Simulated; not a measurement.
C2HFSi, SMILES `C#C[Si]F` (charge 0, multiplicity 3).

Cartesian coordinates (Å):
```xyz
5

C     -1.3892    -0.2517     0.5647
C     -0.1864    -0.1822     0.4000
Si     1.5486    -0.2260     0.0749
F      2.4700     0.9604     0.6280
H     -2.4429    -0.3005     0.7180
```
Charge 0, spin multiplicity 3.

Task: Give the CASSCF energy and the corrected energy for frozen-core SC-NEVPT2@CASSCF(2e,2o)/cc-pVTZ // PBE0-D3(BJ)/def2-TZVP run with an electronic-structure code.

Result: 
```json
{
 "CASSCF energy": "-464.6802 Ha",
 "corrected_energy": "-465.2993 Ha"
}
```
